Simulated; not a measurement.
The same path of GaH6NO + H2O (12 atoms, charge 0, multiplicity 1) was run twice with different band settings. Lost on the way: H5–O6, H7–O8. Made: N2–H7, H5–O8.

All numbers below come from RKS PBE-D4/def2-SVP.

Relaxed end points:

```xyz
12
Properties=species:S:1:pos:R:3
Ga -1.140 -0.160 -0.856
N 0.119 -1.349 0.068
H -0.749 -0.021 -2.378
H -2.602 -0.206 -0.248
H 0.496 1.294 0.462
O -0.416 1.584 -0.034
H 1.107 -0.352 0.691
O 1.588 0.559 1.007
H 0.580 -2.005 -0.575
H -0.327 -1.926 0.794
H -1.012 1.926 0.657
H 2.355 0.656 0.412
```

```xyz
12
Properties=species:S:1:pos:R:3
Ga -1.167 0.035 -0.861
N 0.087 -1.351 0.123
H -0.574 0.004 -2.326
H -2.639 -0.364 -0.427
H 0.899 1.182 0.698
O -0.533 1.564 0.053
H 0.891 -0.743 0.473
O 1.747 0.665 0.925
H 0.461 -2.087 -0.488
H -0.346 -1.810 0.934
H -1.198 1.941 0.655
H 2.373 0.966 0.241
```

Common settings: spring 5.0 eV/Å²; optimiser quadratic models (default); start path through a guess of the saddle point; force threshold 0.05 eV/Å; iteration limit 60; end points relaxed.

| run | movable images | climbing image |
| --- | --- | --- |
| 1 | 7 | yes |
| 2 | 8 | no |

Question: What does each run give, and how far can it be trusted?

Answer: Run 1: converged after 12 iterations, highest image 0.003 eV above the first end. The top lies less than 8 meV above the higher end, about what the thresholds resolve: that end is a shoulder or a very shallow well. A vibrational analysis at the climbing image gives one clearly imaginary mode, 395i cm⁻¹: a first-order saddle point.
Run 2: converged after 26 iterations, highest image 0.002 eV above the first end. The top lies less than 8 meV above the higher end, about what the thresholds resolve: that end is a shoulder or a very shallow well. No image climbed, so the highest image needn't sit at the top of the path.
The orbitals stay closed-shell, which can raise the energy where a bond breaks towards radicals; this wasn't checked here.

Wall time of the runs: PBE-D4/def2-SVP relaxation (2 runs, 12 atoms), 36 to 37 s each; PBE-D4/def2-SVP vibrational analysis, 2.1 min; PBE-D4/def2-SVP path search (2 runs, 12 atoms), 4 to 9.9 min each. They ran on 2 threads of Intel Xeon Platinum 8488C (Sapphire Rapids). Launch command: `dft run input.yaml --threads 2 --pin off --max-ram 3072MiB --backend cpu --events-out ev --progress --plain --runs-dir out`. This isn't a like-for-like benchmark. The hosts were shared with other jobs. The program was a development build.
